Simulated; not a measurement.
Question: Name a neutral molecule of C, N, Si and H with HOMO energy (ωB97M-V/def2-TZVPP) between -8.90 and -8.60 eV and LUMO energy (PBE0/def2-TZVPP) between -0.90 and -0.60 eV (PBE0-D4/def2-TZVP geometry).

Answer: `C/N=C1\N[SiH2]1` (-8.88 eV, -0.71 eV); `C[SiH]1C=N1` (-8.62 eV, -0.62 eV); `NC1=N[SiH]1[SiH3]` (-8.69 eV, -0.70 eV). Other molecules can fit too; these were computed, each in one conformer that needn't be the lowest.

Wall-clock times of runs on species here: PBE0-D4/def2-TZVP vibrational analysis (2 runs), 94 s to 3.1 min each. They ran on 2 to 4 threads of Intel Xeon at 2.6 GHz (where recorded). Some shared hosts; development build.
